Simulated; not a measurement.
Input for C6H17N2Si, SMILES [N]([SiH2]N(CC)CC)CC (connectivity only; charge and spin as stated), charge -1, multiplicity 1, PBE/def2-SVPD. Geometry: B3LYP-D3(BJ)/def2-SVPD. The multiplicity is an assumed one; no other spin state was optimised. The isomer is the one that the SMILES or the coordinates give; other isomers of the formula were not compared. Other conformers were not sampled.

Input:
```yaml
crystal:
  periodic: [false, false, false]
  atoms:
    - {symbol: C, position_ang: [3.43411287, 1.42048067, -0.04982468]}
    - {symbol: C, position_ang: [2.99766572, -0.04815384, 0.11448911]}
    - {symbol: N, position_ang: [1.67200126, -0.27108635, -0.34437254]}
    - {symbol: Si, position_ang: [0.48388322, -1.12696340, 0.43173762]}
    - {symbol: N, position_ang: [-1.09090961, -0.29546486, 0.30427951]}
    - {symbol: C, position_ang: [-2.33993909, -0.98623841, 0.47049834]}
    - {symbol: C, position_ang: [-3.33414999, -0.81328608, -0.68866449]}
    - {symbol: C, position_ang: [-1.12755861, 1.15344844, 0.35402586]}
    - {symbol: C, position_ang: [-1.00374542, 1.82680929, -1.01811541]}
    - {symbol: H, position_ang: [4.48553998, 1.57598354, 0.25767871]}
    - {symbol: H, position_ang: [2.78559252, 2.07375479, 0.55537706]}
    - {symbol: H, position_ang: [3.32164745, 1.72287627, -1.10296329]}
    - {symbol: H, position_ang: [3.75707235, -0.66215136, -0.43501461]}
    - {symbol: H, position_ang: [3.15994790, -0.31508389, 1.19243466]}
    - {symbol: H, position_ang: [0.79233381, -1.37817670, 1.91829855]}
    - {symbol: H, position_ang: [0.06299438, -2.51277333, -0.05335513]}
    - {symbol: H, position_ang: [-2.12285236, -2.06021508, 0.58320746]}
    - {symbol: H, position_ang: [-2.85228704, -0.67730696, 1.41126623]}
    - {symbol: H, position_ang: [-2.87378309, -1.14573508, -1.63014683]}
    - {symbol: H, position_ang: [-3.62668421, 0.24027796, -0.80701407]}
    - {symbol: H, position_ang: [-4.25070738, -1.40093662, -0.51094903]}
    - {symbol: H, position_ang: [-0.29115713, 1.51882854, 0.97402768]}
    - {symbol: H, position_ang: [-2.05867970, 1.48120182, 0.85749758]}
    - {symbol: H, position_ang: [-1.83126734, 1.53516471, -1.68164415]}
    - {symbol: H, position_ang: [-1.00264191, 2.92680127, -0.91969400]}
    - {symbol: H, position_ang: [-0.05538764, 1.50247587, -1.46713428]}
basis:
  gaussian:
    orbitals: def2-SVPD
hamiltonian:
  xc: {name: PBE}
total_charge: -1
```

Program output:

```
Functional definition: PBE
integrals: 0.47 GiB planned
2680 factors; their error is unknown
mean field: 2.90 GiB planned
mean field evaluation 1: about -17312.3818 eV, gradient 9.0e1 eV
mean field evaluation 2: about -17154.2055 eV, gradient 2.1e2 eV
mean field evaluation 4: about -17331.9277 eV, gradient 1.3e1 eV
mean field evaluation 8: about -17332.5472 eV, gradient 4.0e-1 eV
mean field evaluation 16: about -17332.4071 eV, gradient 1.6e-2 eV
mean field -17332.40707655 eV, -636.9542117357 hartree, gradient 6.4e-5 eV, S^2 0.000000; 0 other end points of the search recorded, 0 dependent functions left out
reference -17332.40714827 eV, -636.9542143714 hartree; 41, 41 occupied and 279, 279 virtual orbitals, 2680 factors
Total energy: -17332.40714827 eV, -636.9542143714 hartree
```

The run converged.

Cost: about 23 core-seconds (a rough figure).
